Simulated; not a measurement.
Consider the formal exchange of groups at a Ge–N bond: `[NH2][GeH]` + `CSC(C)C` → `C[S][GeH]` + `CC(C)N`.

Computed with an electronic-structure code on PBE0-D4/def2-TZVP structures; ΔE is electronic, products minus reactants. CBS: MP2 limit from def2 TZ/QZ plus the TZ coupled-cluster correction, frozen cores. DFT in def2-TZVPP. For Ge outer-core shells are correlated without core-valence functions, which leaves a few kJ/mol of doubt a bond. Scalar relativity is left out up to krypton. One conformer a species, not always the lowest.

`[NH2][GeH]`:

Z-matrix (Å, degrees):
```
N
Ge 1 1.816
H 1 1.008 2 121.9
H 1 1.007 2 125.6 3 180.0
H 2 1.602 1 92.6 3 180.0
```

`CSC(C)C`:

Cartesian coordinates in Å:
```
C 1.296 -0.821 1.391
S 1.020 -1.333 -0.310
C -0.240 -0.150 -0.878
C -1.555 -0.288 -0.130
C 0.264 1.282 -0.896
H 1.683 0.197 1.455
H 0.395 -0.917 1.999
H 2.051 -1.500 1.789
H -0.390 -0.481 -1.912
H -2.316 0.356 -0.579
H -1.448 0.016 0.915
H -1.915 -1.318 -0.150
H 1.194 1.367 -1.459
H -0.481 1.940 -1.353
H 0.443 1.651 0.118
```

`C[S][GeH]`:

```xyz
7

C    -1.090    0.271    0.105
S     0.271   -0.914    0.265
Ge    2.016    0.207   -0.439
H    -0.734    1.223   -0.291
H    -1.538    0.432    1.086
H    -1.843   -0.141   -0.566
H     2.917   -1.078   -0.161
```

`CC(C)N`:

Cartesian coordinates in Å:
```
C -0.937 0.376 -0.954
C -0.125 -0.314 0.127
C 1.364 -0.214 -0.151
N -0.409 0.323 1.408
H -2.009 0.299 -0.751
H -0.676 1.436 -1.000
H -0.749 -0.075 -1.931
H -0.398 -1.383 0.124
H 1.616 -0.681 -1.106
H 1.945 -0.715 0.629
H 1.671 0.835 -0.180
H -1.394 0.248 1.632
H 0.101 -0.135 2.154
```

```json
{"level": "r2SCAN0-D4", "ΔE (kcal/mol)": "-5.4"}
{"level": "BLYP", "ΔE (kcal/mol)": "-6.2"}
```

(1) What does CCSD(T)/CBS give? (An estimate is asked.)

Largest T1 diagnostic among the species: 0.015.

Answers

(1) Computed: -3.9 kcal/mol. The listed levels differ from it by -1.5, -2.3 kcal/mol.

In def2-TZVPP, CCSD(T) changes the Hartree–Fock value by +2.0 kcal/mol (the triples alone add +0.1 kcal/mol) and MP2 changes it by +3.1 kcal/mol. Leaving LDA and LC-ωPBE aside and taking each functional with its dispersion term where it has one, the values, not all of them listed here, spread over 2.6 kcal/mol, from HSE06-D4 to ωB97X-V. At CCSD(T), def2-SVP lies −0.8 kcal/mol from the extrapolated value and def2-TZVPP +0.2 kcal/mol.

CCSD(T)/CBS has its own doubt, a few kJ/mol and more with outer-core shells, so smaller differences from it don't rank the levels.

Wall-clock times of runs on species here (5 to 15 atoms): HSE06-D4/def2-TZVPP single point, 1.1 s on 2 threads; LC-wPBE/def2-TZVPP single point (3 runs), 1.1 to 3.6 s each on 4 threads; CCSD(T)/def2-SVP single point (4 runs), 1 to 11 s each on 2 to 4 threads; wB97X-V/def2-TZVPP single point (4 runs), 2.6 to 11 s each on 2 to 4 threads; PBE0-D4/def2-TZVP relaxation (4 runs), 7 to 36 s each on 2 to 4 threads; PBE0-D4/def2-TZVP vibrational analysis (4 runs), 20 s to 4.4 min each on 2 to 4 threads. They ran on Arm Neoverse V1 or Arm Neoverse V2 (where recorded). Some hosts were shared, so the times are rough. The program was a development build.
